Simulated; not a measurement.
The numbers below are computed, except where a source is named.
All-electron atom: Pu LI in [Kr] 4d8.

Level of theory: Dirac Kohn-Sham, PBE, spin-unpolarised, spherical densities, point nucleus; open shells are shared between the two j in proportion to 2j + 1 (a radial shooting solver on a logarithmic mesh with Libxc functionals).

Energy parts (hartree):
part                       energy
total                 -27948.9320
kinetic                35138.0345
electron-nucleus      -68580.3658
Hartree                 5889.3095
exchange-correlation    -395.9102

Orbitals (lengths in bohr, moments of r in powers of bohr; r(max) is where P^2 peaks):
1s1/2: occ. 2; eigenvalue (hartree) -4578.160; r(max) 0.007793
2s1/2: occ. 2; eigenvalue (hartree) -935.7145; r(max) 0.04692
2p1/2: occ. 2; eigenvalue (hartree) -905.8106; r(max) 0.03330
2p3/2: occ. 4; eigenvalue (hartree) -749.0427; r(max) 0.04250
3s1/2: occ. 2; eigenvalue (hartree) -303.8212; r(max) 0.1322
3p1/2: occ. 2; eigenvalue (hartree) -290.5448; r(max) 0.1222
3p3/2: occ. 4; eigenvalue (hartree) -253.4964; r(max) 0.1401
3d3/2: occ. 4; eigenvalue (hartree) -233.1501; r(max) 0.1076
3d5/2: occ. 6; eigenvalue (hartree) -225.7028; r(max) 0.1123
4s1/2: occ. 2; eigenvalue (hartree) -135.2135; r(max) 0.2837
4p1/2: occ. 2; eigenvalue (hartree) -129.2697; r(max) 0.2784
4p3/2: occ. 4; eigenvalue (hartree) -117.5070; r(max) 0.3078
4d3/2: occ. 3.2; eigenvalue (hartree) -108.4515; r(max) 0.2911
4d5/2: occ. 4.8; eigenvalue (hartree) -106.1034; r(max) 0.2989

The highest occupied level is 4d5/2 at -2887.2 eV. For comparison, the ionisation energy in NIST's Atomic Spectra Database is 2918 eV (theoretical). In exact Kohn-Sham theory the highest level is minus the ionisation energy; the functional's error, spin-orbit coupling or QED terms that a run lacks, the filling of open shells and the uncertainty of a tabulated value can all part the two. Summed over all electrons, <r^2> = 2.094 bohr^2, which gives a Langevin (diamagnetic) susceptibility term of -1.66 x 10^-6 cm^3/mol.

Beside tabulated values, note that spin-unpolarised runs miss the spin-polarisation part of the exchange energy of open shells.

Run time: the run behind this took 0.14 s on one thread (processor not recorded).
